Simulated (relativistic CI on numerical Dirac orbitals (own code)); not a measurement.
Inner-shell lines of Tb LIX

Calculated at this level of theory: Dirac-Coulomb-Breit CI, KLI orbitals optimised for each configuration, QED by a radiative potential, valence Slater integrals scaled by 0.9 (own radial code, finite nucleus).

CI space: 1s2 2s2 2p3, 1s 2s2 2p4, 1s 2s2 2p3 3p, 1s2 2s 2p4, 1s 2s 2p5, 1s 2s 2p4 3p. Levels of other configurations are missing.

The table holds the strongest lines. The upper levels have an inner-shell vacancy. Auger decay, open to those above the ionisation limit, is not computed, and radiative decays to configurations outside the model are missing too. Absolute energies can be off by a few tenths of a per cent, and at this charge the scaling can make term splittings too narrow, so close lines can change order. LS names give the leading component, which can be well under half, for lower levels too. Brackets number the levels in order of energy.

```tsv
λ (Å)	Upper	Lower	A (s⁻¹)	gA (s⁻¹)
0.280947	1s 2s 2p5 4P°_5/2 [21]	1s2 2s 2p4 2D_5/2 [10]	4.29e+15	2.57e+16
0.280796	1s 2s2 2p4 4P_5/2 [14]	1s2 2s2 2p3 2D°_5/2 [3]	4.58e+15	2.75e+16
0.28073	1s 2s 2p5 4P°_5/2 [21]	1s2 2s 2p4 4P_3/2 [9]	5.32e+15	3.19e+16
0.280671	1s 2s2 2p4 4P_5/2 [14]	1s2 2s2 2p3 4S°_3/2 [2]	5.53e+15	3.32e+16
0.280655	1s 2s 2p5 2P°_3/2 [27]	1s2 2s 2p4 4P_1/2 [13]	6.76e+15	2.71e+16
0.280605	1s 2s2 2p4 2D_5/2 [18]	1s2 2s2 2p3 2P°_3/2 [8]	6.95e+15	4.17e+16
0.280499	1s 2s2 2p4 2P_3/2 [15]	1s2 2s2 2p3 2D°_5/2 [3]	8.52e+15	3.41e+16
0.27583	1s 2s 2p5 4P°_5/2 [21]	1s2 2s 2p4 4P_5/2 [5]	9.55e+15	5.73e+16
0.275708	1s 2s 2p5 2P°_1/2 [23]	1s2 2s 2p4 2P_3/2 [7]	1.69e+16	3.38e+16
0.275624	1s 2s2 2p4 2P_3/2 [15]	1s2 2s2 2p3 2P°_3/2 [1]	1.89e+16	7.57e+16
0.275567	1s 2s2 2p4 2D_5/2 [18]	1s2 2s2 2p3 2D°_5/2 [3]	9.34e+15	5.61e+16
0.275531	1s 2s2 2p4 2D_3/2 [20]	1s2 2s2 2p3 2P°_1/2 [4]	5.93e+15	2.37e+16
0.275504	1s 2s 2p5 2P°_3/2 [27]	1s2 2s 2p4 2D_5/2 [10]	1.47e+16	5.89e+16
0.275485	1s 2s2 2p4 4P_3/2 [17]	1s2 2s2 2p3 4S°_3/2 [2]	6.56e+15	2.62e+16
0.275461	1s 2s 2p5 2P°_3/2 [22]	1s2 2s 2p4 4P_5/2 [5]	1.37e+16	5.47e+16
0.275447	1s 2s 2p5 2P°_3/2 [24]	1s2 2s 2p4 2P_3/2 [7]	8.80e+15	3.52e+16
0.275375	1s 2s 2p5 4P°_1/2 [26]	1s2 2s 2p4 4P_3/2 [9]	1.70e+16	3.40e+16
0.27532	1s 2s2 2p4 2P_1/2 [19]	1s2 2s2 2p3 4S°_3/2 [2]	1.57e+16	3.13e+16
0.275278	1s 2s2 2p4 2D_3/2 [20]	1s2 2s2 2p3 2D°_5/2 [3]	1.15e+16	4.59e+16
0.275231	1s 2s2 2p4 4P_1/2 [25]	1s2 2s2 2p3 2P°_3/2 [8]	1.98e+16	3.96e+16
```

The calculation behind this took 0.31 s on one thread (processor not recorded).
